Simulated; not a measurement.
Cost and result for the atomization energy of `C[O][In]([CH3])[F]` (11 atoms, 10 bonds).

```json
{"atom": "C1", "x (Å)": "0.384", "y (Å)": "2.011", "z (Å)": "-1.278"}
{"atom": "O2", "x (Å)": "-0.474", "y (Å)": "0.992", "z (Å)": "-0.823"}
{"atom": "In3", "x (Å)": "0.135", "y (Å)": "-0.458", "z (Å)": "0.357"}
{"atom": "C4", "x (Å)": "-0.853", "y (Å)": "-2.120", "z (Å)": "1.216"}
{"atom": "F5", "x (Å)": "2.044", "y (Å)": "-0.128", "z (Å)": "0.686"}
{"atom": "H6", "x (Å)": "1.411", "y (Å)": "1.913", "z (Å)": "-0.909"}
{"atom": "H7", "x (Å)": "0.001", "y (Å)": "2.988", "z (Å)": "-0.957"}
{"atom": "H8", "x (Å)": "0.415", "y (Å)": "2.007", "z (Å)": "-2.374"}
{"atom": "H9", "x (Å)": "-1.730", "y (Å)": "-1.778", "z (Å)": "1.765"}
{"atom": "H10", "x (Å)": "-0.165", "y (Å)": "-2.628", "z (Å)": "1.889"}
{"atom": "H11", "x (Å)": "-1.169", "y (Å)": "-2.799", "z (Å)": "0.425"}
```

The species carries charge 0 and has multiplicity 1. Correlated methods include outer-core shells of In, which these sets cover unevenly. In takes the def2 core potential. Geometry: relaxed with PBE0-D4/def2-TZVP. It is one conformer, not always the lowest. Program: an electronic-structure code. All runs use 4 threads of an Arm Neoverse V2 on a shared host. Times are those of one run each, without the atoms' runs, and a repeat can differ threefold. Electronic energies, without spin–orbit coupling; frozen cores. CCSD(T)/CBS adds CCSD(T) − MP2 in def2-TZVPP to the MP2 limit, and its time is that of the two runs behind it. T1 = 0.016. With those shells the extrapolation isn't a true limit. HSE06 is the plane-wave form, built on full-range PBE exchange.

CCSD(T)/CBS is a level of theory with its own doubt, some kJ/mol a heavy atom from the limit and from the frozen cores, so smaller differences don't rank the functionals.

| level | functions | wall time |
| --- | --- | --- |
| BLYP-D4/def2-TZVPP | 258 | 2.3 s |
| PBE-D4/def2-TZVPP (with forces) | 258 | 2.5 s |
| BHLYP-D4/def2-TZVPP | 258 | 3 s |
| HSE06-D4/def2-TZVPP | 258 | 3.2 s |
| r2SCAN-D4/def2-TZVPP (with forces) | 258 | 5 s |
| B2PLYP/def2-TZVPP | 258 | 6 s |
| PBE-QIDH/def2-TZVPP | 258 | 6 s |
| ωB97X-V/def2-TZVPP | 258 | 7.5 s |
| B97M-V/def2-TZVPP | 258 | 11 s |
| CCSD(T)/def2-SVP | 112 | 11 s |
| MP2/def2-QZVPP | 490 | 23 s |
| CCSD(T)/def2-TZVPP | 258 | 5.6 min |
| CCSD(T)/CBS(def2) | – | 6 min |

(1) What atomization energy does each give, and how far from CCSD(T)/CBS? (Best estimate.)

Answers

(1) Computed: 
| level | atomization (kJ/mol) | difference from CCSD(T)/CBS | per bond |
| --- | --- | --- | --- |
| BLYP-D4/def2-TZVPP | 3867.0 | -37.3 | -3.7 |
| PBE-D4/def2-TZVPP (with forces) | 3952.0 | 47.7 | 4.8 |
| BHLYP-D4/def2-TZVPP | 3731.4 | -172.9 | -17.3 |
| HSE06-D4/def2-TZVPP | 3865.9 | -38.4 | -3.8 |
| r2SCAN-D4/def2-TZVPP (with forces) | 3889.7 | -14.6 | -1.5 |
| B2PLYP/def2-TZVPP | 3835.8 | -68.5 | -6.9 |
| PBE-QIDH/def2-TZVPP | 3844.9 | -59.4 | -5.9 |
| ωB97X-V/def2-TZVPP | 3893.1 | -11.2 | -1.1 |
| B97M-V/def2-TZVPP | 3879.1 | -25.2 | -2.5 |
| CCSD(T)/def2-SVP | 3667.3 | -237.0 | -23.7 |
| MP2/def2-QZVPP | 3928.3 | 24.0 | 2.4 |
| CCSD(T)/def2-TZVPP | 3795.2 | -109.1 | -10.9 |
| CCSD(T)/CBS(def2) | 3904.3 | 0.0 | 0.0 |

At CCSD(T), def2-SVP lies −237.0 kJ/mol from the extrapolated value and def2-TZVPP −109.1 kJ/mol: correlation converges slowly with the basis, and small sets miss more of it in the bonded molecule than in its fragments. In def2-TZVPP, CCSD(T) changes the Hartree–Fock value by +1019.1 kJ/mol (the triples alone add +61.9 kJ/mol) and MP2 changes it by +1086.5 kJ/mol; breaking electron pairs costs correlation energy, which Hartree–Fock lacks. From r2SCAN to r2SCAN0 (25 % exact exchange), in def2-TZVPP and without D4, the atomization energy moves by −79.9 kJ/mol: exact exchange takes away binding that semilocal exchange gives to molecules.

Spin–orbit coupling would lower the free In atoms strongly, and the atomization energy with them, by more than many differences here.
